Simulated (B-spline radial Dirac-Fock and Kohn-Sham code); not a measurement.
## X-ray emission lines of Hs⁶²⁺

System: hassium as Hs⁶²⁺, configuration [Kr] 4d10 (predicted ground configuration).

These are calculated numbers from an atomic code on a B-spline grid; the model is relaxed Dirac-Fock hole states (ΔSCF) with Breit and QED corrections and a finite nucleus. A line energy is the difference of two single-hole energies; the list is a selection of electric-dipole transitions between resolved j subshells. The model has no electron correlation.

| line | energy (keV) | wavelength (Å) |
| --- | --- | --- |
| Kβ2' (K-N3) | 171.754 | 0.072187 |
| Kβ2'' (K-N2) | 171.053 | 0.072483 |
| Kβ1 (K-M3) | 166.448 | 0.074488 |
| Kβ3 (K-M2) | 164.300 | 0.075462 |
| Kα1 (K-L3) | 148.053 | 0.083743 |
| Kα2 (K-L2) | 139.333 | 0.088984 |
| Lγ3 (L1-N3) | 33.477 | 0.37036 |
| Lγ2 (L1-N2) | 32.776 | 0.37827 |
| Lγ1 (L2-N4) | 32.762 | 0.37844 |
| Lγ5 (L2-N1) | 31.494 | 0.39367 |
| Lβ3 (L1-M3) | 28.171 | 0.44011 |
| Lβ1 (L2-M4) | 27.830 | 0.44551 |
| Lβ4 (L1-M2) | 26.023 | 0.47644 |
| Lη (L2-M1) | 24.485 | 0.50637 |
| Lβ2 (L3-N5) | 24.168 | 0.51302 |
| Lβ15 (L3-N4) | 24.042 | 0.51570 |
| Lβ6 (L3-N1) | 22.775 | 0.54440 |
| Lα1 (L3-M5) | 19.492 | 0.63606 |
| Lα2 (L3-M4) | 19.110 | 0.64878 |
| Lℓ (L3-M1) | 15.765 | 0.78644 |
| Mγ (M3-N5) | 5.7726 | 2.1478 |
| Mζ1 (M5-N3) | 4.2086 | 2.9460 |
| Mζ2 (M4-N2) | 3.8901 | 3.1872 |
